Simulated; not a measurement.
Reactions of `C#C[SiH2][GeH3]`.

Gas-phase electronic energies from the program, PBE0-D4/def2-TZVP geometries. CBS: MP2 limit from def2 TZ/QZ plus the TZ coupled-cluster correction, frozen cores. This one scheme is used for every species. Functionals use def2-TZVPP. B3LYP here is the variant with VWN-RPA as its local correlation; programs differ in this. Open shells (•) are unrestricted, without spin–orbit coupling. Elements past krypton have def2 core potentials. For Ge, In outer-core shells are correlated without core-valence functions, which leaves a few kJ/mol of doubt a bond. Scalar relativity is left out up to krypton. Each species was taken in one conformer, which may not be the lowest.

```csv
reaction,CCSD(T)/CBS(def2) (kJ/mol)
`C#C[SiH2][GeH3]` + H₂ → acetylene + `[SiH3][GeH3]`,?
`C#C[SiH2][GeH3]` + `F[CH2][AlH2]` → `C#C[SiH2][CH](F)[AlH2]` + GeH₄,2
`C#C[SiH2][GeH3]` + H₂S → `C#C[SiH2]S` + GeH₄,-38
`C#C[SiH2][GeH3]` + NH₃ → `N[SiH2][GeH3]` + acetylene,?
`C#C[SiH2][GeH3]` + `C=NC` → `C=N[CH2][GeH3]` + `C#C[SiH3]`,34
`C#C[SiH2][GeH3]` + `[SiH3][SiH2][GeH3]` → `[GeH3][SiH2][SiH2][SiH2][GeH3]` + acetylene,16
`C#C[SiH2][GeH3]` + `[SiH3]S` → `C#C[SiH2]S[SiH3]` + GeH₄,?
`C#C[SiH2][GeH3]` + `[SiH3][GeH2][GeH2][SiH2][GeH3]` → `[SiH3][GeH2][GeH2][SiH2][SiH2][GeH3]` + `C#[C][GeH3]`,24
`C#C[SiH2][GeH3]` + `[NH2][InH][Cl]` → `N[SiH2][GeH3]` + `C#[C][InH][Cl]`,-11
`C#C[SiH2][GeH3]` → `[GeH3]`• + `C#C[SiH2]`•,325
```

Q: Fill in the missing values. (An estimate is asked.)

A: The calculation gave: `C#C[SiH2][GeH3]` + H₂ → acetylene + `[SiH3][GeH3]`: +16.4 kJ/mol; `C#C[SiH2][GeH3]` + NH₃ → `N[SiH2][GeH3]` + acetylene: -0.8 kJ/mol; `C#C[SiH2][GeH3]` + `[SiH3]S` → `C#C[SiH2]S[SiH3]` + GeH₄: -49.6 kJ/mol.

Largest T1 diagnostic: 0.030, for `C#C[SiH2]`•, so its coupled-cluster energy is less sure.

Wall-clock times of runs on species here (2 to 20 atoms): PBE0-D4/def2-TZVPP single point (25 runs), 0.05 to 5.5 s each on 2 to 6 threads, plus one NVIDIA H100 GPU for 3 of the runs; PBE0-D4/def2-TZVP vibrational analysis (19 runs), 0.15 s to 2.5 min each on 2 to 4 threads. They ran on various AMD EPYC and Arm Neoverse processors (where recorded). Some hosts and some GPUs were shared with other jobs. The program was a development build.
